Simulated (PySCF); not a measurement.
Species: 1-bromo-3-chlorobenzene, C₆H₄BrCl.
SMILES with atom numbers: `[Cl:1][c:2]1[cH:3][cH:4][cH:5][c:6]([Br:7])[cH:8]1` (hydrogens: H9 on C3; H10 on C4; H11 on C5; H12 on C8)

Computed by this run: PBE0-D3(BJ)/def2-SVP geometry optimisation, gas phase in PySCF; density fitting, grid level 2; the optimiser is geomeTRIC in internal coordinates, started from a GFN2-xTB structure.

Geometry at step 0:
```
atom  x, y, z in Å
Cl1    -2.2364   -2.1221    0.0786
C2     -1.0090   -0.9098    0.0355
C3     -1.3635    0.4308    0.0679
C4     -0.3715    1.3958    0.0328
C5      0.9633    1.0354   -0.0361
C6      1.2915   -0.3094   -0.0674
Br7     3.1197   -0.8223   -0.1620
C8      0.3207   -1.2953   -0.0326
H9     -2.4034    0.7102    0.1206
H10    -0.6401    2.4407    0.0582
H11     1.7393    1.7843   -0.0642
H12     0.5906   -2.3390   -0.0573
```

Task: What forces act on the atoms?

Result: 
| atom | Fx (eV/Å) | Fy (eV/Å) | Fz (eV/Å) |
| --- | --- | --- | --- |
| Cl1 | -0.103 | -0.096 | 0.006 |
| C2 | -0.175 | -0.112 | 0.001 |
| C3 | -0.059 | 0.007 | 0.009 |
| C4 | 0.011 | -0.124 | -0.009 |
| C5 | 0.085 | 0.038 | 0.003 |
| C6 | 0.649 | -0.172 | -0.038 |
| Br7 | -0.252 | 0.070 | 0.013 |
| C8 | 0.036 | -0.050 | 0.002 |
| H9 | -0.468 | 0.094 | 0.024 |
| H10 | -0.133 | 0.467 | 0.012 |
| H11 | 0.323 | 0.309 | -0.012 |
| H12 | 0.085 | -0.432 | -0.010 |

The largest, 0.67 eV/Å, acts on C6; the rms over all components is 0.202 eV/Å. The forces sum to zero within rounding, as they must for an isolated molecule in no field.

Task: Give the force on C6 in Eh/bohr and in nN.

Result: 0.673 eV/Å ÷ 51.422 = 0.01308 Eh/bohr, and 0.673 eV/Å × 1.602 = 1.08 nN.

Task: How far is this geometry from the end of the optimisation?

Result: 0.026 eV above it, and 0.014 Å rms away after alignment. The bonds farthest from their final lengths, with half the difference of the two atoms' forces along the bond (positive lengthens):

```
  bond  now (Å)  final (Å)  force along bond (eV/Å)
C6–Br7    1.901      1.886                    -0.47
C4–H10    1.079      1.092                    +0.30
 C3–H9    1.078      1.091                    +0.21
C5–H11    1.079      1.091                    +0.18
C8–H12    1.078      1.090                    +0.19
 C5–C6    1.385      1.394                    +0.17
```

Of the 5 listed bonds off by 0.010 Å or more, this force points towards the final length in 5.

The cost below is that of the whole optimisation. On Intel Xeon Platinum 8488C, one thread, no GPU, on a shared host, this took 58 s wall and 0.83 GiB of memory at its peak.
